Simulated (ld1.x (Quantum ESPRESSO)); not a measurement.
**What one change does to a pseudopotential (curium, RRKJ)**

ld1.x (Quantum ESPRESSO) 7.5 input, shortened:

```
&input
   title='Cm', zed=96., rel=0, dft='PBE', iswitch=3,
   config='[Rn] 5f7 6d1 7s1 7p1'
 /
 &inputp
   pseudotype=2, tm=.false., rho0=0.005, lloc=0,
   nlcc=.true., rcore=1.55
 /
4
7P  2  1   1.00   0.00  4.20  4.20  0.0
6D  3  2   1.00   0.00  2.20  2.20  0.0
5F  4  3   7.00   0.00  1.50  1.50  0.0
7S  1  0   1.00   0.00  4.00  4.00  0.0
 &test
   configts(1)='5f7 6d1 7s1 7p1'
 /
```

Change: all radii but the core radius scaled by about 0.94 (s 3.76, p 3.96, d 2.08, f 1.42 bohr).

Cutoffs: the cutoffs (Ry, on a coarse ladder) from which the occupation-weighted sum of valence levels, in a spherical-Bessel basis at the reference potential, stays within 10 and 1 mRy of its value at 400 Ry; they do not see the model core or the augmentation charge, which bear on the density cutoff. Errors are all-electron minus pseudo energies relative to the spin-unpolarised reference configuration.

Question: What does the change do?

Answer: The potential gets neither clearly harder nor softer (100 Ry and 140 Ry → 100 Ry and 140 Ry); the f channel sets the loose cutoff, while the largest relative change is in d, which becomes harder; of the 7 tests that both files solve, the error grows in 0 and shrinks in 1 by more than 15 % and 0.3 meV (median size 99.2 → 96.2 meV); neither file shows a bound ghost at the reference potential, the only one tested.

```csv
quantity,base,changed
"cutoff, loose",100 Ry,100 Ry
"cutoff, tight",140 Ry,140 Ry
loose cutoff by channel (10 mRy a level),"p 6 Ry, d 21 Ry, f 90 Ry, s 6 Ry","p 6 Ry, d 25 Ry, f 90 Ry, s 6 Ry"
bound ghosts,none,none
"error for 5f7 6d1 7s2 7p0, meV [ΔE -2.17 eV]",-5.0,-3.9
"error for 5f7 6d1 7s1 7p0, meV [ΔE 3.64 eV]",-1.5,-1.4
"error for 5f7 6d1 7s0 7p0, meV [ΔE 14.30 eV]",-14,-16
"error for 5f7 6d2 7s1 7p0, meV [ΔE -1.97 eV]",-99,-96
"error for 5f6 6d2 7s1 7p0, meV [ΔE 16.89 eV]",-880,-935
"error for 5f7 6d0 7s0 7p0, meV [ΔE 34.01 eV]",-199,-206
"error for 5f7 6d2 7s0 7p0, meV [ΔE 3.01 eV]",-123,-122
```

Base: These tests converged, but a pseudo level misses the all-electron one widely, so the file describes the atom poorly there or has found another state: 5f6 6d2 7s1 7p0: 5f by 2.2 eV. Changed file: These tests converged, but a pseudo level misses the all-electron one widely, so the file describes the atom poorly there or has found another state: 5f6 6d2 7s1 7p0: 5f by 2.3 eV.

Two timed runs behind this took 2.6 s of wall time each, on one thread (processor not recorded).
